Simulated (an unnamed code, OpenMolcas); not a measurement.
**C5H9NO (N-methylpyrrolidone (NMP)): the electronic atomisation energy, rung by rung**

C5H9NO: 16 atoms, total charge 0, spin state singlet. As SMILES, `CN1CCCC1=O`. The coordinates come from a PBE0-D4/def2-TZVP relaxation. This is one conformer, not always the lowest.

Each level gives the electronic atomisation energy (eV). The values are calculated. Electronic energies at fixed atoms, without zero-point motion or spin-orbit coupling.

| level | kind | program | value (eV) | less CCSD(T)/6-31G* | CPU time (all runs) |
| --- | --- | --- | --- | --- | --- |
| SVWN5/6-31G* (spherical functions) | LDA | unnamed code | 81.71 | +17.50 | 11 s |
| PBE/6-31G* (spherical functions) | GGA | OpenMolcas | 72.43 | +8.22 | – |
| r2SCAN/6-31G* (spherical functions) | meta-GGA | unnamed code | 70.33 | +6.12 | 34 s |
| B3LYP/6-31G* (spherical functions) | global hybrid | unnamed code | 69.92 | +5.71 | 20 s |
| CAM-B3LYP/6-31G* (spherical functions) | range-separated hybrid | unnamed code | 70.60 | +6.39 | 22 s |
| B2PLYP/6-31G* (spherical functions) | double hybrid | unnamed code | 68.36 | +4.15 | 27 s |
| MP2/6-31G* (spherical functions) | perturbation theory | unnamed code | 65.43 | +1.22 | 10 s |
| CCSD(T)/6-31G* (spherical functions) | coupled cluster or CI | unnamed code | 64.21 | 0.00 | 2.8 min |

CCSD(T)/6-31G* (spherical functions) is the highest level here, not the true value. The values span 64.21 to 81.71 eV. Times are those of the runs behind each value, whatever else they computed, on shared processors of several kinds: orders of magnitude only.

Hardware for the timed runs behind this: one thread of Arm Neoverse V2. The hosts were shared with other jobs. The unnamed code was a development build.
